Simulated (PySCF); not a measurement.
HBeF, singlet, at a GFN2-xTB geometry (such geometries of metal compounds can be far from the true shape), with bond 2-1 at 1.4 times its length.

Input for PySCF:
```python
from pyscf import gto, scf, mcscf
import numpy

mol = gto.Mole()
mol.atom = '''
    Be   -0.00000000   -0.00000000   -0.79291230
    H     0.00000000    0.00000000   -2.56066125
    F     0.00000000    0.00000000    0.58080437
'''
mol.basis = 'def2-svp'
mol.verbose = 4
mol.build()

mf = scf.RHF(mol)
mf.kernel()
mc = mcscf.CASSCF(mf, 6, 6)
mc.fix_spin_(ss=0.0)
mc.kernel()
occ = numpy.linalg.eigvalsh(mc.fcisolver.make_rdm1(mc.ci, mc.ncas, mc.nelecas))[::-1]
ss = mc.fcisolver.spin_square(mc.ci, mc.ncas, mc.nelecas)[0]
print('natural occupations', occ.round(4), ' <S^2>', round(ss, 4))
```

Task: What does this run give for the SCF-reference Mulliken (on the basis functions themselves) charges in atom order, SCF-reference dipole moment, natural occupations of the active orbitals?

Result: 
The SCF-reference Mulliken (on the basis functions themselves) charges in atom order comes out as Be1 0.76, H2 -0.17, F3 -0.58, the SCF-reference dipole moment comes out as 0.43 D and the natural occupations of the active orbitals comes out as 1.98, 1.98, 1.95, 0.05, 0.02, 0.02.
